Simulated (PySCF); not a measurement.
**Substituent chemical shifts**

Parent skeleton `[CH:1]#[C:2][C:3]([CH3:4])=[O:5]`; one hydrogen on atom 1 is replaced by X. Hydrogens on one atom are averaged.

PySCF 2.14.0 with density-fitted response routines calculation with geometry: GFN2-xTB and NMR shieldings at PBE0/pcSseg-1/GIAO; no relativistic terms, no solvent, a single conformation, averaged over atoms made equivalent by symmetry, fast rotation or ring inversion.

δ = σ(ref) − σ, references computed at the same level: 13C (186.93 ppm) and 1H (31.72 ppm) against TMS; 17O (336.08 ppm) vs H2O.

Parent (X = H): C1 86.1, C2 84.4, C3 187.6, C4 36.7, O5 712.9, H(C4) 2.37 ppm. Effects are Δδ = δ(X) − δ(H), positive for deshielding.

**Question.** Order these by the shift of O5, most shielded first.
A. X = ethynyl
B. X = COCH3
C. X = CF=CF2

**Answer.** C (-23.4 ppm), B (-8.6 ppm), A (+9.4 ppm).

**Question.** Order these by the shift of C1, most shielded first.
A. X = COCH3
B. X = CF=CF2
C. X = ethynyl

**Answer.** B (-4.9 ppm), C (-2.5 ppm), A (+5.7 ppm).

Unscaled 17O shifts of doubly bonded oxygen tend to come out too high, by tens of ppm or more. Experimental scales use liquid or dissolved standards, which lie at an offset from isolated H2O (liquid H2O: subtract about 36 ppm).

Time and hardware: 4 timed runs behind this (PBE0/pcSseg-1 NMR shielding; inputs of 9 to 14 atoms) needed 6 to 26 s of wall time each, on one thread of Arm Neoverse N1 or Arm Neoverse V1 (where recorded). Some hosts were shared with other jobs, which can slow a run.
